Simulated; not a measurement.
Values are calculated unless marked as measured or tabulated.
Problem. These are the eigenvalues of the occupied orbitals of an atom or ion with whole-number occupations (hartree). Code: a radial shooting solver on a logarithmic mesh with Libxc functionals. Model: Dirac Kohn-Sham, exchange-only PBE, spin-unpolarised, spherical densities, point nucleus.

orbital  eigenvalue
1s1/2     -7091.726
2s1/2     -1441.484
2p1/2     -1395.420
2p3/2     -994.5343
3s1/2     -385.7942
3p1/2     -365.5648
3p3/2     -268.6011
3d3/2     -240.5340
3d5/2     -224.0932
4s1/2     -110.1592
4p1/2     -100.7003
4p3/2     -73.09458
4d3/2     -59.45784
4d5/2     -55.03513
4f5/2     -37.13727
4f7/2     -35.83713
5s1/2     -28.66395
5p1/2     -24.53459
5p3/2     -16.64230
5d3/2     -10.93599
5d5/2      -9.82770
6s1/2      -5.34769
6p1/2      -3.88287
5f5/2      -3.10945
5f7/2      -2.87657
6p3/2      -2.23271
6d3/2      -0.63728
7s1/2      -0.55175
6d5/2      -0.50790
7d3/2      -0.01698
7d5/2      -0.01589

Which element is it, and in what charge state? The configuration may be excited. Open shells, if any, are shared by 2j + 1.

Solution. Z = 112, copernicium, charge 0: Cn in [Hg] 5f14 6p5 6d10 7s2 7d1. The list shows which subshells hold electrons but not how many an open one holds; the 1s level, -7091.7 hartree, gives Z - s = 119.1 by -(Z - s)^2/2, which with screening and relativity narrows Z to a few neighbours, and the depths of the outer levels then fix element, charge and occupations together.

Timing: the calculation behind this took 0.25 s of wall time on one thread (processor not recorded).
